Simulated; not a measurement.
Geometry (Å), basis 6-31G*:
```xyz
4

B      0.61578     0.42488     0.03058
N     -0.49557    -0.32903    -0.02414
H      1.77140     0.01023     0.04351
H     -1.38128     0.16857    -0.02745
```

Output of a run of the program:

```
Functional definition: PBE0
integrals: 0.00 GiB planned
341 factors; integrals over basis functions are off by at most 6.7e-4 eV
mean field: 0.09 GiB planned
mean field evaluation 1: about -2193.4810 eV, gradient 6.5e0 eV
mean field evaluation 2: about -2193.7336 eV, gradient 4.2e0 eV
mean field evaluation 4: about -2193.8464 eV, gradient 1.1e0 eV
mean field evaluation 8: about -2193.8536 eV, gradient 4.0e-2 eV
mean field evaluation 16: about -2193.8537 eV, gradient 2.1e-5 eV
mean field -2193.85365682 eV, -80.6226348406 hartree, gradient 2.1e-5 eV, S^2 0.753848; 0 other end points of the search recorded, 0 dependent functions left out
reference -2193.85367182 eV, -80.6226353919 hartree; 8, 7 occupied and 26, 27 virtual orbitals, 341 factors
Total energy: -2193.85367182 eV, -80.6226353919 hartree
```

Problem. Write an input that produces this run.

Solution. This is not unique; one that fits is 
Input:
```yaml
crystal:
  periodic: [false, false, false]
  atoms:
    - {symbol: B, position_ang: [0.61577597, 0.42487701, 0.03058209]}
    - {symbol: N, position_ang: [-0.49557235, -0.32902578, -0.02413851]}
    - {symbol: H, position_ang: [1.77140185, 0.01022503, 0.04350638]}
    - {symbol: H, position_ang: [-1.38127524, 0.16857038, -0.02744730]}
basis:
  gaussian:
    orbitals: 6-31G*
hamiltonian:
  xc: {name: PBE0}
total_charge: -1
magnetization: {spin_polarized: true, initial_magnetization: 1}
```
